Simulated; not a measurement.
Results of a calculation; reference values are marked as such.
Cf LXV, 34 electrons, occupied as [Ar] 3d10 4s2 4p4.

Code: a radial shooting solver on a logarithmic mesh with Libxc functionals. Model: Dirac Kohn-Sham, relativistic LDA (MacDonald-Vosko exchange, VWN5 correlation), spin-unpolarised, spherical densities, finite nucleus; open shells fill j = l - 1/2 first; Fermi nuclear charge, rms radius 5.84 fm (estimated from 0.836 A^(1/3) + 0.57 fm).

Energy parts (hartree):
part                       energy
total                 -29444.1580
kinetic                38049.2891
electron-nucleus      -71998.7369
Hartree                 4782.5552
exchange-correlation    -277.2654

Orbitals (lengths in bohr, moments of r in powers of bohr; <r^-3> diverges for s and p1/2; r(max) is where P^2 peaks):
| orbital | occ. | eigenvalue (hartree) | <r^4> | r(max) | <r^-3> | <r^2> | small-component weight |
|---|---|---|---|---|---|---|---|
| 1s1/2 | 2 | -5071.312 | 1.420e-07 | 0.007262 | - | 0.0002205 | 1.47e-01 |
| 2s1/2 | 2 | -1088.796 | 0.00001845 | 0.04419 | - | 0.003199 | 3.51e-02 |
| 2p1/2 | 2 | -1059.062 | 0.00001030 | 0.03092 | - | 0.002168 | 3.53e-02 |
| 2p3/2 | 4 | -868.2737 | 0.00002156 | 0.04060 | 44220 | 0.003313 | 2.91e-02 |
| 3s1/2 | 2 | -381.8397 | 0.0006123 | 0.1241 | - | 0.02014 | 1.26e-02 |
| 3p1/2 | 2 | -368.5320 | 0.0005072 | 0.1142 | - | 0.01788 | 1.25e-02 |
| 3p3/2 | 4 | -322.0438 | 0.0008430 | 0.1327 | 11810 | 0.02337 | 1.08e-02 |
| 3d3/2 | 4 | -301.8468 | 0.0005100 | 0.1011 | 2127 | 0.01722 | 1.06e-02 |
| 3d5/2 | 6 | -292.5590 | 0.0005870 | 0.1059 | 1580 | 0.01864 | 1.02e-02 |
| 4s1/2 | 2 | -185.7001 | 0.008483 | 0.2615 | - | 0.07807 | 5.76e-03 |
| 4p1/2 | 2 | -179.7443 | 0.008043 | 0.2551 | - | 0.07532 | 5.68e-03 |
| 4p3/2 | 2 | -163.5722 | 0.01165 | 0.2835 | 4303 | 0.09116 | 5.11e-03 |

The highest occupied level is 4p3/2 at -4451.0 eV. The electron density at the nucleus is 1.009e+07 e/bohr^3.

The calculation behind this took 0.09 s (wall time) on one thread (processor not recorded).
